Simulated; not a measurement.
Reaction (redistribution): `O=C[SiH2][SiH2][SiH3]` + `N[SiH](O)S` → `N[SiH2][SiH2][SiH3]` + `O=C[SiH](O)S`

Program: an electronic-structure code. Geometries: PBE0-D4/def2-TZVP. ΔE: electronic, gas phase. CBS: MP2 limit from def2 TZ/QZ plus the TZ coupled-cluster correction, frozen cores. DFT in def2-TZVPP. One conformer a species, not always the lowest.

Task: Is it downhill or uphill in electronic energy at CCSD(T)/CBS, and by how much? (An estimate is asked.)

Result: The calculation gave: Uphill: ΔE = +23.5 kJ/mol.

Task: What do these levels give: PBE, PBE0, HF/def2-TZVPP, CCSD(T)/def2-TZVPP, MP2/def2-QZVPP, CCSD/CBS(def2)? (Best estimate.)

Result: Computed: PBE 19.2, PBE0 20.6, HF/def2-TZVPP 21.9, CCSD(T)/def2-TZVPP 23.1, MP2/def2-QZVPP 22.8, CCSD/CBS(def2) 23.4 kJ/mol.

Largest T1 diagnostic among the species: 0.016.

The D4 term adds +3.6 kJ/mol with B3LYP and +1.9 kJ/mol with PBE0; it sums over pairs of atoms, weighted by their polarisabilities, and B3LYP, whose exchange is more repulsive, gets the larger term.

B3LYP here is the variant with VWN-RPA as its local correlation; programs differ in this.

Wall-clock times of runs on species here (9 to 13 atoms): PBE0-D4/def2-TZVPP single point (4 runs), 2 to 5.5 s each on 2 to 4 threads; PBE0-D4/def2-TZVP vibrational analysis, 2.4 min on 2 threads. They ran on various Arm Neoverse and Intel Xeon processors. The hosts were shared, and the program was a development build.
